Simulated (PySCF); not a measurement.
A mixed set of molecules. The calculation used TDDFT CAM-B3LYP/def2-SVPD, vertical, gas phase, core orbitals frozen in the response (PySCF 2.14.0, density-fitted response routines). Geometries: GFN2-xTB; one conformer of each isolated species. Triplets are in the Tamm–Dancoff approximation. 'Strongest' means the level of largest summed f among the lowest 8 singlets; it needn't be the same kind of state in each. Ions are computed without counter-ions or solvent.

Question: Rank by computed HOMO energy, lowest first.
A. `C=C1C(F)=CC(=O)C=C1F`
B. `C#CC(=O)NCC(F)(F)F`
C. `F[C@H]1C[C@@H](/C=N/[SiH3])C1`
D. `O=C(F)c1cccc(F)c1`
E. `C#C[C@H](C1=CC1=O)C(F)F`
F. `CC(C)(F)C(=O)F`
G. `CC(C)P(C)N`
H. `C1([P@H+](C)C=1[SiH3])F`

Answer: H (-14.71 eV), F (-10.73 eV), B (-9.78 eV), D (-9.22 eV), A (-9.01 eV), E (-8.50 eV), C (-8.36 eV), G (-7.18 eV).

```json
{"SMILES": "C[P@H+]1C(F)=C1[SiH3]", "HOMO (eV)": "-14.71", "f (S1)": "0.002", "strongest (eV)": "6.89", "f (strongest)": "0.20", "α (au)": "79.5", "S1 mainly": "H→L (55%)"}
{"SMILES": "CC(C)(F)C(=O)F", "HOMO (eV)": "-10.73", "f (S1)": "0.003", "strongest (eV)": "9.94", "f (strongest)": "0.10", "α (au)": "52.7", "S1 mainly": "H→L (92%)"}
{"SMILES": "C#CC(=O)NCC(F)(F)F", "HOMO (eV)": "-9.78", "f (S1)": "0.000", "strongest (eV)": "6.55", "f (strongest)": "0.13", "α (au)": "72.2", "S1 mainly": "H-1→L (85%)"}
{"SMILES": "O=C(F)c1cccc(F)c1", "HOMO (eV)": "-9.22", "f (S1)": "0.049", "strongest (eV)": "6.74", "f (strongest)": "0.45", "α (au)": "82.7", "S1 mainly": "H→L (80%)"}
{"SMILES": "C=C1C(F)=CC(=O)C=C1F", "HOMO (eV)": "-9.01", "f (S1)": "0.000", "strongest (eV)": "4.83", "f (strongest)": "0.64", "α (au)": "91.6", "S1 mainly": "H-1→L (91%)"}
{"SMILES": "C#C[C@H](c1cc1=O)C(F)F", "HOMO (eV)": "-8.50", "f (S1)": "0.000", "strongest (eV)": "6.69", "f (strongest)": "0.09", "α (au)": "79.1", "S1 mainly": "H→L (95%)"}
{"SMILES": "F[C@H]1C[C@@H](/C=N/[SiH3])C1", "HOMO (eV)": "-8.36", "f (S1)": "0.000", "strongest (eV)": "7.40", "f (strongest)": "0.27", "α (au)": "94.2", "S1 mainly": "H→L (95%)"}
{"SMILES": "CC(C)P(C)N", "HOMO (eV)": "-7.18", "f (S1)": "0.028", "strongest (eV)": "7.04", "f (strongest)": "0.10", "α (au)": "84.9", "S1 mainly": "H→L (72%)"}
```

H and L stand for HOMO and LUMO.

Time and hardware: 8 timed runs behind this (TDDFT CAM-B3LYP/def2-SVPD; inputs of 13 to 18 atoms) needed 36 s to 2.8 min of wall time each (median 1.7 min), on one thread of Arm Neoverse V1 or Arm Neoverse V2 (where recorded). Some hosts were shared with other jobs.
